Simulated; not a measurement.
Cf LXXXVII, 12 electrons, occupied as [Ne] 3s2. Calculated with a radial shooting solver on a logarithmic mesh with Libxc functionals: scalar-relativistic Kohn-Sham, BLYP, spin-polarised, spherical densities, finite nucleus; Fermi nuclear charge, rms radius 5.84 fm (estimated from 0.836 A^(1/3) + 0.57 fm).

Normalised radial functions P(r) = r R(r), r in bohr:

```
   r/bohr * 2s, o 3s (the largest magnitude, 4.56, reaches the edge; | marks zero, & curves that meet)
0.0005693                             |  o  *
0.0006317                             |  o  *
0.0007065                             |   o  *
 0.000784                             |   o  *
0.0008699                             |   o   *
0.0009653                             |   o   *
  0.00108                             |    o   *
 0.001198                             |    o   *
 0.001329                             |    o    *
 0.001475                             |    o    *
  0.00165                             |     o    *
 0.001831                             |     o     *
 0.002031                             |     o     *
 0.002254                             |      o     *
 0.002521                             |      o     *
 0.002797                             |      o      *
 0.003104                             |      o      *
 0.003444                             |      o       *
 0.003852                             |       o      *
 0.004274                             |       o      *
 0.004743                             |       o      *
 0.005263                             |       o      *
 0.005839                             |      o       *
 0.006531                             |      o      *
 0.007247                             |      o     *
 0.008042                             |     o     *
 0.008923                             |    o     *
 0.009981                             |   o    *
  0.01107                             |  o   *
  0.01229                             | o  *
  0.01363                             o *
  0.01525                            &|
  0.01692                         *o  |
  0.01878                      * o    |
  0.02083                  *   o      |
   0.0233               *     o       |
  0.02586           *       o         |
  0.02869        *         o          |
  0.03184      *           o          |
  0.03561    *             o          |
  0.03951  *               o          |
  0.04384  *                 o        |
  0.04865   *                  o      |
  0.05398    *                    o   |
  0.06038      *                      o
    0.067         *                   |   o
  0.07434            *                |       o
  0.08249               *             |           o
  0.09226                   *         |               o
   0.1024                     *       |                 o
   0.1136                        *    |                  o
    0.126                          *  |                  o
    0.141                           * |                 o
   0.1564                            *|              o
   0.1736                            *|           o
   0.1926                             *        o
   0.2154                             *     o
    0.239                             *   o
   0.2652                             * o
   0.2943                             *o
   0.3292                             *o
   0.3653                             &
   0.4053                             &
```

2s: eigenvalue -34539 eV, 1 radial node at r = 0.0149 bohr, <r> = 0.0514 bohr, 90 % of the charge inside 0.0804 bohr. 3s: eigenvalue -14065.5 eV, 2 radial nodes at r = 0.0139, 0.0606 bohr, <r> = 0.125 bohr, 90 % of the charge inside 0.183 bohr.

The run behind this took 0.13 s (wall time) on one thread (processor not recorded).
